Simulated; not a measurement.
Isolated molecules relaxed with PBE0-D4/def2-TZVP; ΔE leaves out vibrations. CCSD(T)/CBS is the MP2 limit (def2-TZVPP, def2-QZVPP) plus CCSD(T) − MP2 in def2-TZVPP, frozen cores. This one scheme is used for every species. Functionals use def2-TZVPP. HSE06 is defined as in plane-wave codes. Each species was taken in one conformer, which may not be the lowest.

`CC[Si](F)(F)Cl` + H₂ → `F[SiH](F)Cl` + `CC`  (hydrogenolysis of the Si–C bond)

Is it downhill or uphill in electronic energy at CCSD(T)/CBS, and by how much? (Estimate.)

The program gave: Downhill: ΔE = -2.6 kcal/mol.

What do these levels give: r2SCAN-D4, CAM-B3LYP-D4, B2PLYP, r2SCAN0, HSE06, SCS-MP2/def2-QZVPP? (An estimate is asked.)

The program gave: r2SCAN-D4 -1.7, CAM-B3LYP-D4 -3.5, B2PLYP -4.7, r2SCAN0 -3.0, HSE06 -4.1, SCS-MP2/def2-QZVPP -3.7 kcal/mol.

What do rigid-rotor, harmonic-oscillator terms from PBE0-D4/def2-TZVP frequencies (298.15 K, 1 bar) make of the CCSD(T)/CBS value? (An estimate is asked.)

The program gave: ΔZPE = +4.6 kcal/mol, ΔH = +0.6 kcal/mol, ΔS = 28 J/(mol·K), ΔG = -1.4 kcal/mol.

Largest T1 diagnostic among the species: 0.011.

The D4 term adds +3.4 kcal/mol with B3LYP and +1.9 kcal/mol with PBE0; it sums over pairs of atoms, weighted by their polarisabilities, and B3LYP, whose exchange is more repulsive, gets the larger term. In def2-TZVPP, CCSD(T) changes the Hartree–Fock value by +6.1 kcal/mol (the triples alone add +1.1 kcal/mol) and MP2 changes it by +7.1 kcal/mol.

B3LYP here is the variant with VWN-RPA as its local correlation; programs differ in this.

Wall times of runs on species here (2 to 11 atoms): PBE0-D4/def2-TZVPP single point (4 runs), 0.05 to 4.3 s each on 2 to 4 threads; r2SCAN-D4/def2-TZVPP single point (4 runs), 0.2 to 7 s each on 2 to 4 threads; PBE0-D4/def2-TZVP relaxation (4 runs), 0.15 to 32 s each on 2 to 4 threads; CCSD(T)/def2-QZVPP single point (2 runs), 0.15 s to 4.8 min each on 2 threads. The processor was Arm Neoverse V1 (where recorded). Some hosts were shared, so the times are rough. The program was a development build.
